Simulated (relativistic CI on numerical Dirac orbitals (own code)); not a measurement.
**Sensitivity of the levels of Cn31+ to α and to the nuclear radius**

Computed by Dirac-Coulomb-Breit CI, KLI orbitals optimised for each configuration, derivatives by finite differences, unscaled Slater integrals, QED left out (own radial code, finite nucleus).

Configuration list (outside the closed core [Xe] 4f14): 5d10.5f.6s2, 5d10.5f3, 5d10.5f2.6s, 5d10.5f.6s.6p, 5d10.5f2.6p, 5d10.5f.6p2, 5d10.6s2.6p, 5d9.5f2.6s2. Levels of other configurations are missing.

With x = (α/α₀)² − 1 an excitation energy changes as ω = ω₀ + qx; K = 2q/ω₀ is the relative enhancement. Terms are leading LS components, so labels can repeat. The field-shift factor is F = δν/δ⟨r²⟩ for the transition from the lowest level.

Lowest level 5d10.5f3 4I°_9/2.

```tsv
Level	ω₀ (cm⁻¹)	q (cm⁻¹)	K	F (GHz/fm²)
5d10.5f3 2D°_3/2	30004.0	-3343	-0.223	8.95
5d10.5f3 4G°_5/2	49030.0	-3330	-0.136	41.7
5d10.5f3 4I°_11/2	60882.8	57700	1.9	40.1
5d10.5f3 2G°_9/2	77563.5	54420	1.4	42
5d10.5f3 2K°_13/2	87318.1	61180	1.4	47
5d10.5f3 4F°_5/2	88018.5	55980	1.27	44.7
5d10.5f3 4S°_3/2	88388.6	53900	1.22	48.8
5d10.5f3 2G°_7/2	90200.3	55860	1.24	45
5d10.5f3 4G°_7/2	102794.5	58150	1.13	55.1
5d10.5f3 2K°_15/2	102868.4	60850	1.18	46.5
5d10.5f3 4D°_1/2	112912.6	55860	0.989	46.2
5d10.5f3 4D°_5/2	112947.9	51460	0.911	53.3
5d10.5f3 4D°_3/2	113329.6	53820	0.95	48.1
5d10.5f3 2I°_11/2	114704.8	55130	0.961	51.8
5d10.5f3 2H°_9/2	123668.9	65900	1.07	53.2
5d10.5f2.6s 4H_7/2	126783.5	-1.649e+06	-26	11800
5d10.5f3 4I°_13/2	136225.0	108800	1.6	80.5
5d10.5f2.6s 4H_9/2	136822.9	-1.641e+06	-24	11700
5d10.5f2.6s 4F_3/2	145729.6	-1.647e+06	-22.6	11800
5d10.5f3 2H°_9/2	151059.6	111400	1.48	83.8
5d10.5f2.6s 4F_5/2	153388.9	-1.642e+06	-21.4	11700
5d10.5f3 4F°_7/2	154358.9	109500	1.42	88.3
5d10.5f3 4I°_15/2	155269.2	115000	1.48	84.6
```

At this charge transitions that keep the count of f electrons are usually good to a few per cent. Terms inside the open d or f shell come out 10 to 20 % too wide with unscaled integrals. Levels that differ in their count of f electrons can be misplaced by several ten thousand cm⁻¹, since the correlation energy of f electrons is missing or only estimated; rates across such gaps can be off by orders of magnitude.
